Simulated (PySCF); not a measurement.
# What builds the third ionisation energy along the 6p block

Calculated with PySCF 2.14 from differences of total energies of unrestricted determinants, without spin-orbit coupling. Each column adds one step, in eV (sums use unrounded values): valence MP2, valence CCSD, valence triples, then the next inner shell at CCSD(T) (Pb 5s 5p 5d, Bi 5s 5p 5d, Po 5s 5p 5d, At 5s 5p 5d, Rn 5s 5p 5d). References (NIST) marked * lie between the lowest fine-structure levels; the others compare directly ((s) semi-empirical, (t) theoretical).

```json
{"element": "Pb [Xe] 4f14 5d10 6s2 → [Xe] 4f14 5d10 6s1 (ANO-RCC-VTZP, spin-free X2C)", "UHF": "29.790", "+ MP2": "0.547", "+ CCSD": "0.171", "+ (T)": "0.000", "+ inner shell": "1.177", "sum": "31.685", "reference": "31.937"}
{"element": "Bi [Xe] 4f14 5d10 6s2 6p1 → [Xe] 4f14 5d10 6s2 (ANO-RCC-VTZP, spin-free X2C)", "UHF": "23.080", "+ MP2": "0.203", "+ CCSD": "0.049", "+ (T)": "0.009", "+ inner shell": "0.256", "sum": "23.598", "reference": "25.571 *"}
{"element": "Po [Xe] 4f14 5d10 6s2 6p2 → [Xe] 4f14 5d10 6s2 6p1 (ANO-RCC-VTZP, spin-free X2C)", "UHF": "25.674", "+ MP2": "0.292", "+ CCSD": "0.036", "+ (T)": "0.014", "+ inner shell": "0.211", "sum": "26.226", "reference": "27.3 ± 0.7 (s) *"}
{"element": "At [Xe] 4f14 5d10 6s2 6p3 → [Xe] 4f14 5d10 6s2 6p2 (ANO-RCC-VTZP, spin-free X2C)", "UHF": "28.266", "+ MP2": "0.381", "+ CCSD": "0.011", "+ (T)": "0.019", "+ inner shell": "0.169", "sum": "28.847", "reference": "26.58 ± 0.05 (s) *"}
{"element": "Rn [Xe] 4f14 5d10 6s2 6p4 → [Xe] 4f14 5d10 6s2 6p3 (ANO-RCC-VTZP, spin-free X2C)", "UHF": "27.530", "+ MP2": "0.696", "+ CCSD": "0.144", "+ (T)": "0.025", "+ inner shell": "0.210", "sum": "28.605", "reference": "29.4 ± 1 (s) *"}
```

What remains against the references is mostly basis incompleteness and, for starred values, spin-orbit coupling.

These are valence bases, so the inner-shell step is incomplete.
